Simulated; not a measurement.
Reactions of CH2AlNO (`O=C=[N][AlH2]`).

Program: an electronic-structure code. Geometries: PBE0-D4/def2-TZVP. ΔE: electronic, gas phase. CCSD(T)/CBS is the MP2 limit (def2-TZVPP, def2-QZVPP) plus CCSD(T) − MP2 in def2-TZVPP, frozen cores. This one scheme is used for every species. One conformer a species, not always the lowest.

Question: Order these by ΔE at CCSD(T)/CBS, lowest first. (Estimate.)
A. `O=C=[N][AlH2]` + `OP[SiH3]` → `O[P]([AlH2])[SiH3]` + `N=C=O`
B. `O=C=[N][AlH2]` + `BN` → `B[NH][AlH2]` + `N=C=O`
C. `O=C=[N][AlH2]` + `N=C[SiH3]` → `N=[C]([AlH2])[SiH3]` + `N=C=O`
D. `O=C=[N][AlH2]` + `OC=S` → `[AlH2][O]C=S` + `N=C=O`
E. `O=C=[N][AlH2]` + H–F → `[F][AlH2]` + `N=C=O`

Answer: E (-38.3 kJ/mol), D (+10.3 kJ/mol), B (+67.6 kJ/mol), A (+105.3 kJ/mol), C (+157.9 kJ/mol).

Largest T1 diagnostic: 0.018, for `N=C=O`.

Wall-clock times of runs on species here: PBE0-D4/def2-TZVP vibrational analysis (12 runs), 1.2 s to 3.7 min each. They ran on 2 to 4 threads of various AMD EPYC, Arm Neoverse and Intel Xeon processors (where recorded). Some shared hosts; development build.
